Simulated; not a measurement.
Reactions of `CCBC[SiH3]`.

Isolated molecules relaxed with PBE0-D4/def2-TZVP; ΔE leaves out vibrations. CCSD(T)/CBS adds triple-zeta CCSD(T) − MP2 to the extrapolated MP2 energy (def2 sets, frozen cores). This one scheme is used for every species. Functionals use def2-TZVPP. No spin–orbit coupling; open shells (•) take unrestricted orbitals. Each species was taken in one conformer, which may not be the lowest.

| reaction | ωB97X-V (kJ/mol) | CCSD(T)/CBS(def2) (kJ/mol) |
| --- | --- | --- |
| `CCBC[SiH3]` → `[BH]CC`• + `[CH2][SiH3]`• | 461 | 461 |
| `CCBC[SiH3]` → `BC[SiH2]CC` | 9 | 8 |
| `CCBC[SiH3]` + ethylmethylamine → `CCN[SiH3]` + `CCBCC` | -48 | -49 |
| `CCBC[SiH3]` + `NCS` → `CCSCN` + `BC[SiH3]` | 32 | 33 |
| `CCBC[SiH3]` + ethylene → `C=CBC[SiH3]` + ethane | -20 | -21 |
| `CCBC[SiH3]` → `CBC[SiH2]C` | -51 | -53 |
| `CCBC[SiH3]` + H–F → `CCBCF` + SiH₄ | 93 | 113 |
| `CCBC[SiH3]` + `C=C(C)[SiH2][AlH2]` → `[AlH2][SiH2]BC[SiH3]` + `C=C(C)CC` | 27 | 26 |
| `CCBC[SiH3]` + CH₃NH₂ → `CCBNC` + `C[SiH3]` | -132 | -132 |
| `CCBC[SiH3]` + silanol → `CCBO[SiH3]` + `C[SiH3]` | -123 | -120 |

Largest T1 diagnostic: 0.014, for `[AlH2][SiH2]BC[SiH3]`.

Wall-clock times of runs on species here (2 to 16 atoms): PBE0-D4/def2-TZVPP single point (25 runs), 0.15 to 14 s each; CCSD(T)/def2-TZVPP single point (25 runs), 0.25 s to 23 min each. They ran on 2 to 4 threads of various AMD EPYC and Arm Neoverse processors (where recorded). Some hosts were shared, so the times are rough. The program was a development build.
